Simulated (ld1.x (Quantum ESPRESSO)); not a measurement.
# Logarithmic derivatives: Be, TM

Be (Z = 4), norm-conserving Troullier–Martins (Kleinman–Bylander form), made with ld1.x (Quantum ESPRESSO) 7.5 (LDA (PZ), non-relativistic). Core [He], reference 2s2 2p0. Waves: 2s (bound): rc 1.50 bohr; 2p (bound, empty): rc 3.85 bohr; 3d channel at 0.1 Ry: rc 3.80 bohr. Local part: the d channel. Core correction: none.

The phase is arctan(r·u′/u) with u = r·R(r), unwrapped; energies in Ry, scanned from -2 to 5 Ry. A pole is an energy at which the radial function vanishes at the test radius. The pseudo phase is shifted by a multiple of π to meet the all-electron one at the reference energy, and phase errors are pseudo minus all-electron; the curves can meet again beyond the range given. Levels narrower than the energy grid can be missing from the lists of poles.

```json
{"channel": "s", "radius (bohr)": "4.19", "reference energy (Ry)": "-0.41", "poles, all-electron": "-0.26, 1.87", "poles, pseudo": "-0.26, 1.76, 4.77", "unbroken range about the reference energy with phases within 0.05 rad": "below 0.5", "phase error 1 Ry above the reference energy (rad)": "-0.081"}
{"channel": "p", "radius (bohr)": "4.19", "reference energy (Ry)": "-0.15", "poles, all-electron": "0.05, 1.85, 4.87", "poles, pseudo": "0.05, 2.07", "unbroken range about the reference energy with phases within 0.05 rad": "below 0.6", "phase error 1 Ry above the reference energy (rad)": "+0.356"}
{"channel": "d", "radius (bohr)": "4.19", "reference energy (Ry)": "0.10", "poles, all-electron": "1.17, 3.67", "poles, pseudo": "1.19, 3.86", "unbroken range about the reference energy with phases within 0.05 rad": "below 1.9", "phase error 1 Ry above the reference energy (rad)": "+0.004"}
```

Phases in the p channel:

| E (Ry) | all-electron | pseudo |
| --- | --- | --- |
| -2.00 | 1.395 | 1.395 |
| -1.76 | 1.382 | 1.382 |
| -1.52 | 1.366 | 1.366 |
| -1.28 | 1.344 | 1.344 |
| -1.04 | 1.313 | 1.314 |
| -0.80 | 1.264 | 1.264 |
| -0.56 | 1.163 | 1.165 |
| -0.32 | 0.770 | 0.772 |
| -0.08 | -1.292 | -1.292 |
| 0.16 | -1.688 | -1.683 |
| 0.40 | -1.886 | -1.868 |
| 0.64 | -2.275 | -2.183 |
| 0.88 | -3.637 | -3.286 |
| 1.12 | -4.362 | -4.243 |
| 1.36 | -4.558 | -4.497 |
| 1.60 | -4.650 | -4.604 |
| 1.84 | -4.710 | -4.668 |
| 2.08 | -4.761 | -4.714 |
| 2.32 | -4.813 | -4.753 |
| 2.56 | -4.880 | -4.791 |
| 2.80 | -5.000 | -4.836 |
| 3.04 | -5.347 | -4.897 |
| 3.28 | -6.792 | -5.003 |
| 3.52 | -7.489 | -5.268 |
| 3.76 | -7.661 | -6.325 |
| 4.00 | -7.737 | -7.338 |
| 4.24 | -7.782 | -7.590 |
| 4.48 | -7.814 | -7.690 |
| 4.72 | -7.840 | -7.745 |
| 4.96 | -7.862 | -7.781 |

Cost: the calculation behind this took 0.56 s on one thread (processor not recorded).
